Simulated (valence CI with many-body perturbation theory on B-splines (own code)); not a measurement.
# E1 line list for Md XIX

Calculated by valence CI with perturbative core correlation (CI+MBPT): five valence electrons over a frozen Dirac-Fock core [Xe] 4f14 5d10, a basis of 7 s, 7 p, 7 d, 7 f, 4 g, 2 h functions for each j, with the one-electron correlation potential Σ1 (screened to all orders), the two-electron term Σ2, the three-electron term Σ3, Breit, model QED; selected single and double excitations, second order for the rest, scaled by the run's own slope (own B-spline code, finite nucleus).

No measured levels were compared; by estimate terms of the open shell hold to a few per cent of their energy, and close levels can change places; configurations with another count of f electrons can be misplaced by thousands of cm⁻¹. Among the levels kept, up to 1400 cm⁻¹ of a level comes from second order outside the variational space, and about a tenth of that is noise between levels of different J, which matters for small intervals.

Lines 151 to 200 of 500 in falling wavelength, among levels below 37.399 eV, chosen from the strongest by gf and those to the six lowest levels. Wavelengths and rates use the calculated energies, so an error of 2000 cm⁻¹ moves a line at 43.11 nm by 0.86 % and its rate by three times that or more. Electric multipoles are in the length gauge, E1 and E2 with the static RPA response of the core. Weak lines are less certain than strong ones. Lines between different terms over intervals too small for the method are left out, as are lines whose strength nearly cancels. Where a level lies close to another of its J and parity, the split of strength between their lines is uncertain. The highest levels of a list are the least certain.

Levels are named by their leading jj configuration (3d3/2^4 stands for four electrons in 3d with j = 3/2), which in mixed levels can hold well under half, so a name can repeat and another be missing. Letters in brackets count levels of one name in rising energy.

| λ vac (nm) | Upper | Lower | A (s⁻¹) | S (a.u.) |
| --- | --- | --- | --- | --- |
| 43.11 | (5f5/2^2 5f7/2 6s 6p1/2) J=7/2 [a] | (5f5/2^2 5f7/2 6s^2) J=5/2 [a] | 1.96e+08 | 6.19e-02 |
| 43.10 | (5f5/2^3 6s 6p1/2) J=1/2 | (5f5/2^2 5f7/2 6s^2) J=3/2 [a] | 1.90e+08 | 1.50e-02 |
| 43.00 | (5f5/2^2 5f7/2 6s 6p1/2) J=7/2 [b] | (5f5/2 5f7/2^2 6s^2) J=9/2 [b] | 3.32e+07 | 1.04e-02 |
| 42.98 | (5f5/2^2 5f7/2^2 6s) J=7/2 [b] | (5f5/2^3 6s^2) J=5/2 | 2.21e+07 | 6.93e-03 |
| 42.96 | (5f5/2^2 5f7/2 6s 6p1/2) J=13/2 [b] | (5f5/2 5f7/2^2 6s^2) J=13/2 [a] | 2.01e+07 | 1.10e-02 |
| 42.94 | (5f5/2^2 5f7/2^2 6s) J=5/2 [c] | (5f5/2^2 5f7/2 6s^2) J=3/2 [a] | 5.80e+07 | 1.36e-02 |
| 42.94 | (5f5/2^2 5f7/2 6s 6p1/2) J=9/2 [a] | (5f5/2^2 5f7/2 6s^2) J=9/2 | 2.46e+07 | 9.62e-03 |
| 42.93 | (5f5/2^2 5f7/2^2 6s) J=13/2 [e] | (5f5/2^2 5f7/2 6s^2) J=15/2 | 1.34e+07 | 7.35e-03 |
| 42.90 | (5f5/2^2 5f7/2^2 6s) J=7/2 [l] | (5f5/2 5f7/2^2 6s^2) J=9/2 [a] | 6.74e+07 | 2.10e-02 |
| 42.89 | (5f5/2^3 5f7/2 6s) J=3/2 [c] | (5f5/2^3 6s^2) J=3/2 | 1.96e+07 | 3.06e-03 |
| 42.88 | (5f5/2^2 5f7/2^2 6s) J=9/2 [k] | (5f5/2 5f7/2^2 6s^2) J=7/2 [a] | 6.52e+07 | 2.54e-02 |
| 42.87 | (5f5/2^2 5f7/2^2 6s) J=11/2 [k] | (5f5/2 5f7/2^2 6s^2) J=9/2 [b] | 5.74e+07 | 2.68e-02 |
| 42.86 | (5f5/2^2 5f7/2^2 6s) J=13/2 [g] | (5f5/2 5f7/2^2 6s^2) J=13/2 [a] | 5.32e+07 | 2.89e-02 |
| 42.86 | (5f5/2^2 5f7/2^2 6s) J=3/2 [a] | (5f5/2^3 6s^2) J=5/2 | 1.34e+07 | 2.08e-03 |
| 42.76 | (5f5/2^2 5f7/2^2 6s) J=9/2 [e] | (5f5/2^2 5f7/2 6s^2) J=7/2 [a] | 2.13e+07 | 8.20e-03 |
| 42.74 | (5f5/2^2 5f7/2^2 6s) J=3/2 [c] | (5f5/2^2 5f7/2 6s^2) J=5/2 [a] | 2.74e+08 | 4.23e-02 |
| 42.74 | (5f5/2^2 5f7/2^2 6s) J=5/2 [f] | (5f5/2^2 5f7/2 6s^2) J=7/2 [b] | 1.46e+08 | 3.38e-02 |
| 42.72 | (5f5/2^2 5f7/2 6s 6p1/2) J=1/2 [b] | (5f5/2 5f7/2^2 6s^2) J=3/2 [a] | 1.27e+08 | 9.76e-03 |
| 42.72 | (5f5/2^2 5f7/2^2 6s) J=15/2 [e] | (5f5/2 5f7/2^2 6s^2) J=13/2 [a] | 2.53e+07 | 1.56e-02 |
| 42.70 | (5f5/2^3 6s 6p1/2) J=9/2 [b] | (5f5/2^2 5f7/2 6s^2) J=11/2 [a] | 1.85e+08 | 7.11e-02 |
| 42.69 | (5f5/2^2 5f7/2^2 6s) J=5/2 [a] | (5f5/2^3 6s^2) J=5/2 | 5.51e+07 | 1.27e-02 |
| 42.69 | (5f5/2^2 5f7/2 6s 6p1/2) J=5/2 [e] | (5f5/2 5f7/2^2 6s^2) J=7/2 [a] | 7.84e+07 | 1.81e-02 |
| 42.60 | (5f5/2^2 5f7/2 6s 6p1/2) J=9/2 [d] | (5f5/2^2 5f7/2 6s^2) J=11/2 [b] | 2.01e+07 | 7.66e-03 |
| 42.60 | (5f5/2^2 5f7/2 6s 6p1/2) J=11/2 [c] | (5f5/2 5f7/2^2 6s^2) J=9/2 [a] | 1.09e+08 | 4.99e-02 |
| 42.58 | (5f5/2^2 5f7/2^2 6s) J=7/2 [c] | (5f5/2^2 5f7/2 6s^2) J=9/2 | 2.54e+07 | 7.75e-03 |
| 42.57 | (5f5/2^2 5f7/2^2 6s) J=3/2 [c] | (5f5/2^2 5f7/2 6s^2) J=3/2 [a] | 5.40e+07 | 8.23e-03 |
| 42.56 | (5f5/2^2 5f7/2^2 6s) J=15/2 [b] | (5f5/2^2 5f7/2 6s^2) J=13/2 | 8.93e+07 | 5.44e-02 |
| 42.56 | (5f5/2 5f7/2^3 6s) J=9/2 [b] | (5f5/2 5f7/2^2 6s^2) J=9/2 [b] | 4.69e+07 | 1.78e-02 |
| 42.56 | (5f5/2^2 5f7/2^2 6s) J=11/2 [h] | (5f5/2^2 5f7/2 6s^2) J=11/2 [b] | 2.77e+07 | 1.27e-02 |
| 42.54 | (5f5/2^2 5f7/2^2 6s) J=13/2 [c] | (5f5/2^2 5f7/2 6s^2) J=13/2 | 1.15e+07 | 6.09e-03 |
| 42.54 | (5f5/2^2 5f7/2 6s 6p1/2) J=5/2 [c] | (5f5/2^2 5f7/2 6s^2) J=3/2 [b] | 3.22e+07 | 7.34e-03 |
| 42.49 | (5f5/2 5f7/2^3 6s) J=7/2 [a] | (5f5/2 5f7/2^2 6s^2) J=9/2 [a] | 2.69e+07 | 8.14e-03 |
| 42.48 | (5f5/2^3 6s 6p1/2) J=5/2 [b] | (5f5/2^2 5f7/2 6s^2) J=5/2 [a] | 1.11e+08 | 2.52e-02 |
| 42.47 | (5f5/2^3 6s 6p1/2) J=9/2 [c] | (5f5/2^2 5f7/2 6s^2) J=11/2 [a] | 1.95e+08 | 7.38e-02 |
| 42.45 | (5f5/2^3 6s 6p1/2) J=3/2 | (5f5/2^3 6s^2) J=3/2 | 8.19e+07 | 1.24e-02 |
| 42.45 | (5f5/2^2 5f7/2^2 6s) J=7/2 [l] | (5f5/2^2 5f7/2 6s^2) J=5/2 [b] | 2.56e+08 | 7.74e-02 |
| 42.43 | (5f5/2^2 5f7/2 6s 6p1/2) J=5/2 [a] | (5f5/2^3 6s^2) J=5/2 | 9.35e+06 | 2.12e-03 |
| 42.41 | (5f5/2^2 5f7/2^2 6s) J=11/2 [d] | (5f5/2^2 5f7/2 6s^2) J=9/2 | 8.81e+06 | 3.98e-03 |
| 42.40 | (5f5/2^2 5f7/2^2 6s) J=7/2 [h] | (5f5/2^2 5f7/2 6s^2) J=7/2 [b] | 2.68e+07 | 8.07e-03 |
| 42.39 | (5f5/2^2 5f7/2^2 6s) J=9/2 [i] | (5f5/2 5f7/2^2 6s^2) J=9/2 [a] | 1.99e+07 | 7.48e-03 |
| 42.37 | (5f5/2^2 5f7/2^2 6s) J=3/2 [d] | (5f5/2^2 5f7/2 6s^2) J=5/2 [a] | 1.36e+08 | 2.04e-02 |
| 42.35 | (5f5/2^2 5f7/2^2 6s) J=7/2 [n] | (5f5/2 5f7/2^2 6s^2) J=7/2 [a] | 3.37e+07 | 1.01e-02 |
| 42.34 | (5f5/2^2 5f7/2 6s 6p1/2) J=9/2 [e] | (5f5/2^2 5f7/2 6s^2) J=11/2 [b] | 4.15e+07 | 1.56e-02 |
| 42.32 | (5f5/2^2 5f7/2^2 6s) J=13/2 [f] | (5f5/2^2 5f7/2 6s^2) J=15/2 | 2.24e+07 | 1.17e-02 |
| 42.31 | (5f5/2^3 6s 6p1/2) J=5/2 [b] | (5f5/2^2 5f7/2 6s^2) J=3/2 [a] | 2.67e+08 | 5.98e-02 |
| 42.30 | (5f5/2^2 5f7/2^2 6s) J=15/2 [d] | (5f5/2^2 5f7/2 6s^2) J=15/2 | 1.39e+07 | 8.32e-03 |
| 42.29 | (5f5/2^2 5f7/2^2 6s) J=9/2 [b] | (5f5/2^2 5f7/2 6s^2) J=11/2 [a] | 1.82e+07 | 6.80e-03 |
| 42.28 | (5f5/2^3 5f7/2 6s) J=11/2 [d] | (5f5/2^2 5f7/2 6s^2) J=13/2 | 7.08e+07 | 3.17e-02 |
| 42.25 | (5f5/2^2 5f7/2^2 6s) J=7/2 [f] | (5f5/2^2 5f7/2 6s^2) J=5/2 [a] | 1.61e+08 | 4.79e-02 |
| 42.23 | (5f5/2^2 5f7/2 6s 6p1/2) J=5/2 [b] | (5f5/2^2 5f7/2 6s^2) J=7/2 [b] | 1.72e+08 | 3.84e-02 |

The calculation behind this needed 27 min (wall time) on one thread of Intel Xeon at 2.3 GHz. The host was shared with other jobs.
